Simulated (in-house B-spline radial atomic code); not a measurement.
Successive ionisation energies of rutherfordium; each step leads to the configuration of the next row (after the last: [Ar] 3d6). Dirac energy differences include first-order Breit, QED and recoil terms. NIST's values go from ground level to ground level; the uncertainty of those that are theory runs from under 0.1 % in few-electron ions to several per cent in heavy many-electron ones. Computed with a radial B-spline atomic code at the basis-set limit: Dirac-Hartree-Fock, average of the configuration, finite nuclei.

| ion | configuration | ionisation energy (eV) | tabulated value (eV) | computed minus tabulated (eV) | highest orbital | largest mean radius (bohr) |
| --- | --- | --- | --- | --- | --- | --- |
| Rf63+ | [Kr] 4d5 | 4334.4 | 4287 | 47 | 4d5/2 | 0.26854 |
| Rf64+ | [Kr] 4d4 | 4423.5 | 4489 | -66 | 4d5/2 | 0.26755 |
| Rf65+ | [Kr] 4d3 | 4513.2 | 4580 | -67 | 4d5/2 | 0.26657 |
| Rf66+ | [Kr] 4d2 | 4603.5 | 4670 | -67 | 4d5/2 | 0.2656 |
| Rf67+ | [Kr] 4d1 | 4694.5 | 4760 | -66 | 4d5/2 | 0.26464 |
| Rf68+ | [Ar] 3d10 4s2 4p6 | 5326.5 | 5130 | 197 | 4p3/2 | 0.26368 |
| Rf69+ | [Ar] 3d10 4s2 4p5 | ? | ? | ? | ? | ? |
| Rf70+ | [Ar] 3d10 4s2 4p4 | 5508.8 | 5300 | 209 | 4p3/2 | 0.26157 |
| Rf71+ | [Ar] 3d10 4s2 4p3 | ? | ? | ? | ? | ? |
| Rf72+ | [Ar] 3d10 4s2 4p2 | 5693.0 | 6100 | -407 | 4p3/2 | 0.25964 |
| Rf73+ | [Ar] 3d10 4s2 4p1 | 5785.8 | 6200 | -414 | 4p3/2 | 0.25869 |
| Rf74+ | [Ar] 3d10 4s2 | 6468.9 | 6470 | -1 | 4s1/2 | 0.23633 |
| Rf75+ | [Ar] 3d10 4s1 | 6571.5 | 6570 | 2 | 4s1/2 | 0.2355 |
| Rf76+ | [Ar] 3d10 | 10304.8 | 10170 | 135 | 3d5/2 | 0.13012 |
| Rf77+ | [Ar] 3d9 | ? | ? | ? | ? | ? |
| Rf78+ | [Ar] 3d8 | 10711.2 | 10560 | 151 | 3d5/2 | 0.12907 |
| Rf79+ | [Ar] 3d7 | 10916.8 | 10780 | 137 | 3d5/2 | 0.12855 |

Question: Fill in the row of Rf69+.

Answer: ionisation energy (eV): 5417.4; tabulated value (eV): 5210; computed minus tabulated (eV): 207; highest orbital: 4p3/2; largest mean radius (bohr): 0.26255.

Question: Fill in the row of Rf71+.

Answer: ionisation energy (eV): 5600.6; tabulated value (eV): 5390; computed minus tabulated (eV): 211; highest orbital: 4p3/2; largest mean radius (bohr): 0.2606.

Question: Fill in the row of Rf77+.

Answer: ionisation energy (eV): 10507.2; tabulated value (eV): 10360; computed minus tabulated (eV): 147; highest orbital: 3d5/2; largest mean radius (bohr): 0.12959.

Question: Where is the largest jump?

Answer: From Rf75+ to Rf76+, by a factor of 1.57 (6571.5 to 10305 eV); the highest orbital goes from 4s1/2 to 3d5/2.

Where a p, d or f electron is removed, the computed value is a mean over both j, so it misses the tabulated one by a part of the spin-orbit splitting; averaging over terms and missing correlation add to the gap, relatively most at low charge.

Timing: 18 timed runs behind this took 0.41 to 0.75 s of wall time each (median 0.56 s), on one thread (processor not recorded).
